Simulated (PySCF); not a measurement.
Parent: `[O:1]=[C:2]([OH:3])[GeH3:4]` with O1–C2–O3–H 0°, CH4GeO2.

Method used: PBE0-D3(BJ)/def2-SVP geometry optimisation, gas phase in PySCF. The geometries of the anions come from a basis without diffuse functions. One conformer each, not checked by frequencies here.

| coordinate of the parent | value |
| --- | --- |
| O1=C2 | 1.200 Å |
| C2–O3 | 1.340 Å |
| C2–Ge4 | 1.993 Å |
| O1–C2–O3 | 123.0° |
| O1–C2–Ge4 | 124.6° |
| O3–C2–Ge4 | 112.3° |

Problem. How does the shared frame change in `[O:1]=[C:2]([OH:3])[GeH2:4][N:5]1[CH2:6][CH2:7][CH2:8][CH2:9]1` with O1–C2–O3–H 0°, O1–C2–Ge4–N5 -89°, C2–Ge4–N5–C6 69°, Ge4–N5–C6–C7 174°, N5–C6–C7–C8 24°, C6–C7–C8–C9 0°, C7–C8–C9–N5 -25°, C5H11GeNO2? Atoms pair as O1 = O1, C2 = C2, O3 = O3, Ge4 = Ge4 (parent first).

Solution. 
```csv
parent,relative,value in the relative,change
O1=C2,O1=C2,1.202 Å,+0.002
C2–O3,C2–O3,1.343 Å,+0.003
C2–Ge4,C2–Ge4,2.004 Å,+0.011
O1–C2–O3,O1–C2–O3,122.6°,-0.4
O1–C2–Ge4,O1–C2–Ge4,124.5°,-0.1
O3–C2–Ge4,O3–C2–Ge4,112.7°,+0.4
```

Of the parent's bonds, C2–Ge4 changes most (+0.011 Å). Bonds of the relative outside the shared frame: Ge4–N5 1.828, N5–C6 1.450, C6–C7 1.536, C7–C8 1.544, C8–C9 1.535, N5–C9 1.450 Å.

Problem. How does the shared frame change in `[CH3:1][C:2](=[O:3])[GeH2:4][C:5](=[O:6])[OH:7]` with C1–C2–Ge4–C5 -56°, C2–Ge4–C5–O6 39°, Ge4–C5–O7–H 180°, C3H6GeO3? Atoms pair as O1 = O6, C2 = C5, O3 = O7, Ge4 = Ge4 (parent first).

Solution. 
| parent | relative | value in the relative | change |
| --- | --- | --- | --- |
| O1=C2 | O6=C5 | 1.204 Å | +0.004 |
| C2–O3 | C5–O7 | 1.335 Å | -0.005 |
| C2–Ge4 | C5–Ge4 | 1.997 Å | +0.004 |
| O1–C2–O3 | O6–C5–O7 | 122.9° | -0.1 |
| O1–C2–Ge4 | O6–C5–Ge4 | 122.8° | -1.8 |
| O3–C2–Ge4 | O7–C5–Ge4 | 114.3° | +2.0 |

Of the parent's bonds, O1–C2, C2–O3 and C2–Ge4 change most and about equally (-0.005 to +0.004 Å). Bonds of the relative outside the shared frame: C1–C2 1.501, C2=O3 1.204, C2–Ge4 2.013 Å.

Problem. How does the shared frame change in `[O:1]=[C:2]([O-:3])[GeH2:4][C:5](=[O:6])[OH:7]` (charge -1) with O1–C2–Ge4–C5 79°, C2–Ge4–C5–O6 91°, Ge4–C5–O7–H 173°, [C2H3GeO4]-? Atoms pair as O1 = O6, C2 = C5, O3 = O7, Ge4 = Ge4 (parent first).

Solution. 
```tsv
parent	relative	value in the relative	change
O1=C2	O6=C5	1.211 Å	+0.011
C2–O3	C5–O7	1.357 Å	+0.017
C2–Ge4	C5–Ge4	2.006 Å	+0.013
O1–C2–O3	O6–C5–O7	119.4°	-3.6
O1–C2–Ge4	O6–C5–Ge4	126.8°	+2.2
O3–C2–Ge4	O7–C5–Ge4	113.6°	+1.3
```

Of the parent's bonds, C2–O3 changes most (+0.017 Å). Bonds of the relative outside the shared frame: O1=C2 1.223, C2–O3 1.221, C2–Ge4 2.137 Å.

Cost: 4 timed runs behind this (PBE0-D3(BJ)/def2-SVP geometry optimisation; inputs of 8 to 20 atoms) took 19 s to 3.1 min of wall time each, on one thread of Arm Neoverse N1 or Arm Neoverse V2 (where recorded). Some hosts were shared with other jobs.
